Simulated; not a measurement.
C₂H₉NO₂Sn, SMILES `C[O][SnH]([NH2])[O]C` at its PBE0-D4/def2-TZVP geometry, where that method's forces vanish. The species carries charge 0 and has multiplicity 1. Sn: def2 effective core potential.

```tsv
atom	x (Å)	y (Å)	z (Å)
C1	-1.5218	0.3735	-2.1455
O2	-0.7956	1.2262	-1.2907
Sn3	-0.2530	0.6201	0.4847
N4	1.2671	1.7494	1.1408
O5	0.4549	-1.1611	0.0883
C6	1.0435	-1.9328	1.1057
H7	-2.5342	0.1720	-1.7690
H8	-1.0174	-0.5866	-2.3025
H9	-1.6206	0.8709	-3.1147
H10	-1.5364	0.5470	1.6068
H11	1.8962	2.0411	0.4040
H12	0.9845	2.5704	1.6592
H13	1.4246	-2.8552	0.6576
H14	0.3236	-2.2158	1.8868
H15	1.8846	-1.4190	1.5886
```

(1) For each bond, give half the difference of the two atoms' forces along it (eV/Å; positive pushes the atoms apart) under PBE-D4, r2SCAN-D4, B3LYP-D4, ωB97M-V in def2-TZVPP. (Best estimate.)

Answers

(1) Computed: 
```json
{"bond": "C1–O2", "length (Å)": "1.409", "PBE-D4": "0.25", "r2SCAN-D4": "0.29", "B3LYP-D4": "0.27", "ωB97M-V": "0.31"}
{"bond": "C1–H7", "length (Å)": "1.099", "PBE-D4": "0.06", "r2SCAN-D4": "-0.06", "B3LYP-D4": "-0.08", "ωB97M-V": "-0.10"}
{"bond": "C1–H8", "length (Å)": "1.096", "PBE-D4": "0.06", "r2SCAN-D4": "-0.07", "B3LYP-D4": "-0.09", "ωB97M-V": "-0.10"}
{"bond": "C1–H9", "length (Å)": "1.094", "PBE-D4": "0.10", "r2SCAN-D4": "-0.05", "B3LYP-D4": "-0.12", "ωB97M-V": "-0.12"}
{"bond": "O2–Sn3", "length (Å)": "1.953", "PBE-D4": "0.29", "r2SCAN-D4": "0.05", "B3LYP-D4": "0.11", "ωB97M-V": "-0.07"}
{"bond": "Sn3–N4", "length (Å)": "2.004", "PBE-D4": "0.10", "r2SCAN-D4": "0.07", "B3LYP-D4": "0.16", "ωB97M-V": "0.00"}
{"bond": "Sn3–O5", "length (Å)": "1.957", "PBE-D4": "0.31", "r2SCAN-D4": "0.05", "B3LYP-D4": "0.15", "ωB97M-V": "-0.07"}
{"bond": "Sn3–H10", "length (Å)": "1.706", "PBE-D4": "-0.09", "r2SCAN-D4": "-0.07", "B3LYP-D4": "-0.11", "ωB97M-V": "-0.11"}
{"bond": "N4–H11", "length (Å)": "1.012", "PBE-D4": "0.20", "r2SCAN-D4": "0.01", "B3LYP-D4": "-0.05", "ωB97M-V": "-0.02"}
{"bond": "N4–H12", "length (Å)": "1.011", "PBE-D4": "0.20", "r2SCAN-D4": "0.01", "B3LYP-D4": "-0.05", "ωB97M-V": "-0.02"}
{"bond": "O5–C6", "length (Å)": "1.406", "PBE-D4": "0.25", "r2SCAN-D4": "0.30", "B3LYP-D4": "0.27", "ωB97M-V": "0.32"}
{"bond": "C6–H13", "length (Å)": "1.094", "PBE-D4": "0.11", "r2SCAN-D4": "-0.05", "B3LYP-D4": "-0.12", "ωB97M-V": "-0.13"}
{"bond": "C6–H14", "length (Å)": "1.099", "PBE-D4": "0.07", "r2SCAN-D4": "-0.06", "B3LYP-D4": "-0.08", "ωB97M-V": "-0.11"}
{"bond": "C6–H15", "length (Å)": "1.098", "PBE-D4": "0.07", "r2SCAN-D4": "-0.06", "B3LYP-D4": "-0.09", "ωB97M-V": "-0.10"}
```

B3LYP here is the variant with VWN-RPA as its local correlation; programs differ in this.

Wall-clock times of runs on this molecule (15 atoms): PBE0-D4/def2-TZVPP single point, 6 s; r2SCAN-D4/def2-TZVPP single point, 7.5 s; wB97M-V/def2-TZVPP single point, 7.5 s; PBE-D4/def2-TZVPP single point, 8.5 s; B3LYP-D4/def2-TZVPP single point, 9 s; PBE0-D4/def2-TZVP relaxation, 36 s. They ran on one NVIDIA H100 GPU, with 2 threads of AMD EPYC 7R13. The hosts and some GPUs were shared, so the times are rough. The program was a development build.
